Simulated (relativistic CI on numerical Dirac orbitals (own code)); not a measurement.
Computed by Dirac-Coulomb-Breit CI, KLI orbitals optimised for each configuration, QED by a radiative potential, unscaled Slater integrals (own radial code, finite nucleus).

The strongest absorption lines from the ground level of an ion, among the configurations computed and to levels below about 994 eV (vacuum wavelength in Å, gf): 12.720 (1.7e-06), 17.976 (0.041), 18.433 (0.69), 18.669 (0.06), 19.229 (0.00019), 26.462 (0.00083), 51.666 (2.1), 142.92 (0.26).

Question: Which ion is it?
A. Cm XXXV
B. Hs XLVII
C. No XXXIX
D. No XLI

Answer: D. No XLI has 62 electrons and the ground level 4f14 5s2 1S_0; the strongest line goes to 4f14 5s 5p 1P°_1. The pattern of lines fixes the number of electrons, and along that sequence the line energies rise steadily with the charge (about as its square where n changes within one kind of shell, about linearly where n is kept but much faster in heavy ions where fine structure, which grows about as Z⁴, sets the gap, and irregularly where shells cross), which fixes Z. Configurations outside the model, such as inner-shell arrays, can give stronger lines. At this charge energies of transitions that change n are usually good to better than 1 %, and those within a shell (Δn = 0) to a few per cent.

LS names give the leading component of a level, which can be under half, so a name can repeat, a term be missing and a line seem to break the LS rules.

The run behind this took 4.4 s (wall time) on one thread of Arm Neoverse N1. The host was shared with other jobs.
